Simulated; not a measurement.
Values are calculated unless marked as measured or tabulated.
Task: Species: Pa LII. Configuration: [Kr] 4d2 5s2 (not the ground configuration). Level of theory: scalar-relativistic Kohn-Sham, LDA (Slater exchange, Perdew-Wang correlation), spin-unpolarised, spherical densities, finite nucleus; Fermi nuclear charge, rms radius 5.6995 fm (a radial shooting solver on a logarithmic mesh with Libxc functionals). Some entries of the table are withheld. Estimate them.

orbital  occ.  eigenvalue (eV)  r(max) (bohr)
1s          2        -115507.5            (1)
2s          2        -23710.85        0.04916
2p          6        -20242.24        0.04184
3s          2        -7893.254         0.1383
3p          6        -6919.984            (2)
3d         10        -6083.577         0.1143
4s          2        -3633.709         0.2944
4p          6        -3276.436         0.3086
4d          2        -2945.075         0.3026
4f          0        -2650.464         0.2477
5s          2        -2069.508         0.5279
5p          0        -1907.510         0.5559
6s          0        -1336.482         0.8373

Result: 
(1) 1s r(max) (bohr): 0.008298
(2) 3p r(max) (bohr): 0.1404

Run time: the calculation behind this took 0.09 s of wall time on one thread (processor not recorded).
